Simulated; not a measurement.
Gas-phase electronic energies from the program, PBE0-D4/def2-TZVP geometries. CCSD(T)/CBS is the MP2 limit (def2-TZVPP, def2-QZVPP) plus CCSD(T) − MP2 in def2-TZVPP, frozen cores. This one scheme is used for every species. Functionals use def2-TZVPP. For Br outer-core shells are correlated without core-valence functions, which leaves a few kJ/mol of doubt a bond. Scalar relativity is left out up to krypton. Each species was taken in one conformer, which may not be the lowest.

Consider the cleavage of the Si–B bond: `B[SiH2]N=C` + HBr → `C=N[SiH2]Br` + BH₃.

```
 level  ΔE (kJ/mol)
B2PLYP       -116.4
  PBE0       -106.7
```

Question: What does CCSD(T)/CBS give? (Estimate.)

Answer: Computed: -117.4 kJ/mol. The listed levels differ from it by 1.0, 10.7 kJ/mol.

Question: What do rigid-rotor, harmonic-oscillator terms from PBE0-D4/def2-TZVP frequencies (298.15 K, 1 bar) make of the CCSD(T)/CBS value? (Estimate.)

Answer: Computed: ΔZPE = +5.5 kJ/mol, ΔH = -112.8 kJ/mol, ΔS = -8 J/(mol·K), ΔG = -110.3 kJ/mol.

Largest T1 diagnostic among the species: 0.013.

From PBE to PBE0 (25 % exact exchange), in def2-TZVPP and without D4, ΔE moves by −8.1 kJ/mol. Leaving LDA and LC-ωPBE aside and taking each functional with its dispersion term where it has one, the values, not all of them listed here, spread over 21.8 kJ/mol, from BHLYP-D4 to PBE-D4. LDA lies +5.8 kJ/mol from PBE without D4.

CCSD(T)/CBS has its own doubt, a few kJ/mol and more with outer-core shells, so smaller differences from it don't rank the levels.

Wall times of runs on species here (2 to 10 atoms): PBE-D4/def2-TZVPP single point (4 runs), 0.55 to 2.5 s each; LC-wPBE/def2-TZVPP single point (3 runs), 0.55 to 2.5 s each; PBE0-D4/def2-TZVP relaxation (4 runs), 2 to 25 s each; PBE0-D4/def2-TZVP vibrational analysis (4 runs), 3.5 s to 1.8 min each. They ran on 2 to 4 threads of various AMD EPYC and Arm Neoverse processors (where recorded). Some hosts were shared, so the times are rough. The program was a development build.
